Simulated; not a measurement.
Abridged output of a molecular run:

```
Functional definition: HF
1479 factors; integrals over basis functions are off by at most 1.3e-3 eV
mean field evaluation 1: about -10212.6254 eV, gradient 4.9e1 eV
mean field evaluation 2: about -10212.8420 eV, gradient 4.9e1 eV
mean field evaluation 4: about -10219.0369 eV, gradient 5.5e0 eV
mean field evaluation 8: about -10219.1444 eV, gradient 6.5e-1 eV
mean field -10219.14575043 eV, -375.5466795425 hartree, gradient 1.4e-6 eV, S^2 0.000000; 0 other end points of the search recorded, 0 dependent functions left out
7 core orbitals not correlated: weight in the atoms' cores, before any rotation towards them, 1.000 or more for the frozen orbitals, at most 0.000 for the correlated occupied ones
reference -10219.14575043 eV, -375.5466795425 hartree; 23, 23 occupied and 115, 115 virtual orbitals, 1479 factors
second order -31.02681259 eV of doubles, -0.00000000 eV of singles
cycle   1  -30.46827493 eV  change    5.6e-1 eV  update   1.8e-1
cycle   2  -31.44577155 eV  change   -9.8e-1 eV  update   6.2e-2
cycle   3  -31.72369021 eV  change   -2.8e-1 eV  update   3.3e-2
cycle   4  -31.75318911 eV  change   -2.9e-2 eV  update   1.1e-2
cycle   5  -31.75747870 eV  change   -4.3e-3 eV  update   3.9e-3
cycle   6  -31.76096784 eV  change   -3.5e-3 eV  update   1.2e-3
cycle   7  -31.76171290 eV  change   -7.5e-4 eV  update   5.3e-4
cycle   8  -31.76174684 eV  change   -3.4e-5 eV  update   1.4e-4
cycle   9  -31.76186235 eV  change   -1.2e-4 eV  update   5.8e-5
cycle  10  -31.76186441 eV  change   -2.1e-6 eV  update   2.0e-5
perturbative correction -1.38326887 eV, -0.0508341932 hartree
Total energy: -10252.29088371 eV, -376.7647407239 hartree
```

Its atoms:

Cartesian coordinates in Å:
```
C 0.5392 0.9547 -3.0222
C 0.4085 0.3482 -1.9772
Hf 0.1692 -0.7142 -0.0997
F 0.6006 -2.5332 -0.3534
C 1.4951 0.1358 1.3937
C 2.2314 0.6235 2.2284
C -1.8879 -0.5524 0.5737
C -3.0383 -0.4489 0.9513
H 0.6534 1.4890 -3.9392
H 2.8774 1.0536 2.9614
H -4.0486 -0.3560 1.2832
```

Problem. Which basis set was used?
A. def2-SVP
B. def2-TZVPPD
C. def2-TZVPP
D. cc-pV(Q+d)Z

Solution. A. It gives 145 functions.

Problem. Write the keys of the input that set method, charge and spin (a neutral closed shell needs none for the last two).

Solution. 
```yaml
correlation: {method: ccsd_t}
```

Wall time of a run on this molecule (11 atoms): CCSD(T)/def2-SVP single point, 48 s. It ran on 4 threads of Arm Neoverse V1. The host was shared with other jobs. The program was a development build.
